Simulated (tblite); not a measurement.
Method: GFN2-xTB as coded in tblite; computed harmonic values from a numerical Hessian at the method's own geometry, unscaled. Errors from tens to a few hundred cm⁻¹ against measured bands are possible. Modes of hydrogen on phosphorus can be 10 to 20 % off. One conformer each. Thermal functions are those of the rigid rotor and harmonic oscillator, without mixing of conformers.

Problem. Order these by their zero-point energy, highest first (kcal/mol).
A. `O=[P@@H](CCCC)/C=C\C`
B. `CS/C(N)=C/C=C\C=[NH2+]`
C. `CC[C@@H]1CC[P@](C)(=O)C1`
D. `C/C=C/[P@@](C)(=O)C(C)C`
E. `C1P(CC)[C@H]([C@@H]1OC)C`
F. `C(Cl)(=C(Cl)F)Cl`

Solution. C (130.4), E (129.2), A (128.3), D (127.6), B (100.8), F (9.6).

```
                  SMILES  atoms  mass (u)  symmetry number  modes under 300 cm⁻¹  ZPE (kcal/mol)  S translation (cal/(mol K))  S rotation  S vibration      S    Cp
CC[C@@H]1CC[P@](C)(=O)C1     24    146.09                1                     8           130.4                         43.4        31.2         55.4  130.1  67.1
 CCP1C[C@@H](OC)[C@@H]1C     24    146.09                1                    10           129.2                         43.4        31.4         60.6  135.4  67.5
    C/C=C\[P@@H](=O)CCCC     24    146.09                1                     9           128.3                         43.4        31.6         62.5  137.5  68.0
 C/C=C/[P@@](C)(=O)C(C)C     24    146.09                1                    13           127.6                         43.4        31.4         66.7  141.6  69.6
  CS/C(N)=C/C=C\C=[NH2+]     20    143.06                1                     9           100.8                         43.4        31.8         57.4  132.6  62.3
          FC(Cl)=C(Cl)Cl      6    147.90                1                     3             9.6                         43.5        30.5         22.7   96.6  26.7
```

Entropies and Cp are for 500 K and 1 bar.

Time and hardware: 3 of the runs behind this (GFN2-xTB harmonic vibrations; inputs of 6 to 24 atoms) needed 0.26 to 1.1 s of wall time each, on one thread of Arm Neoverse N1 or Arm Neoverse V1. The hosts were shared with other jobs.
